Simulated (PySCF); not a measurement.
# Am: excitation energy

Am [Rn] 5f7 7s2 (8S) → Am [Rn] 5f7 7s1 7p1 (10P), as a difference of total energies. Calculation: PySCF 2.14, in cc-pVDZ-X2C (9s8p6d4f1g, 100 functions); scalar relativity by spin-free X2C-1e. The calculations carry no spin-orbit coupling.

```csv
method,excitation energy (cm⁻¹)
UHF,10437
BP86,17686
BLYP,19404
wB97X-V,17873
```

The basis was made for the ground configuration and has no added diffuse functions, so the excitation energy can come out too high.
